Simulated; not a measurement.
The structure below was handed to an optimiser as a first guess. [tetrasilane]+ (intended: bonds 10 H–Si, 3 Si–Si), flat 2D drawing taken as the geometry.

```xyz
14

Si    -3.4753    -0.0003     0.0000
Si    -1.1585    -0.0003     0.0000
Si     1.1583    -0.0003     0.0000
Si     3.4750    -0.0003     0.0000
H     -4.9394    -0.0003     0.0000
H     -3.4753     1.4654     0.0000
H     -3.4753    -1.4663     0.0000
H     -1.1585    -1.4724     0.0000
H     -1.1585     1.4734     0.0000
H      1.1583     1.4734     0.0000
H      1.1583    -1.4724     0.0000
H      4.9409    -0.0003     0.0000
H      3.4750    -1.4645     0.0000
H      3.4750     1.4655     0.0000
```
Charge +1, spin multiplicity 2.

### Question
Where does a relaxation with PBE0/def2-TZVP, unrestricted take it?

### Answer
After 39 energy evaluations the energy has fallen by 6.61 eV and it ends as separated H4Si2 + H3Si + H3Si (closest contact H10···H14 8.1 Å, total charge +1). Against the intended bonding: No longer counted as bonds: Si1–Si2 (2.32 → 9.70 Å), Si3–Si4 (2.32 → 9.66 Å). The end point (C2v): no bound minimum reached, the pieces drift apart (largest imaginary modes left, in cm⁻¹: 369i, 369i, 14i, 14i, 12i, 11i; the symmetry of the start holds every atom in one plane, and the largest mode bends an H3Si out of it).

Final geometry:
```xyz
14

Si   -10.7633    -0.0619     0.0000
Si    -1.0668     0.0820     0.0000
Si     1.0886     0.0861     0.0000
Si    10.7469    -0.0640     0.0000
H    -12.2329    -0.0472     0.0000
H    -10.0125     1.2023     0.0000
H    -10.0376    -1.3407     0.0000
H     -1.8363    -1.1772     0.0000
H     -1.8416     1.3379     0.0000
H      1.8585     1.3450     0.0000
H      1.8630    -1.1701     0.0000
H     12.2165    -0.0465     0.0000
H     10.0236    -1.3442     0.0000
H      9.9938     1.1988     0.0000
```

Another start of this set ends 4.08 eV lower at this level (the intended structure, bonds 10 H–Si, 3 Si–Si; C2). <S²> is 1.05 against 0.75 for a pure state, so the energy is that of a mixture of spin states. Which piece holds the charge and spin is not read from the run, but the dipole is near zero, so the two distant H3Si carry about equal charge. This points to fractional charges on the pieces, the delocalisation error of the functional, which lowers the energy of the separated state and makes the pieces repel; the long drift is probably that artefact. Bonds are judged by distance (1.2 times the sum of covalent radii, 1.32 for bridging hydrogen, 1.5 where pieces are held stiffly; atoms across a flat four-ring of two O, N, S or halogen bridges, and doubly bridged s-block atoms, are not joined).
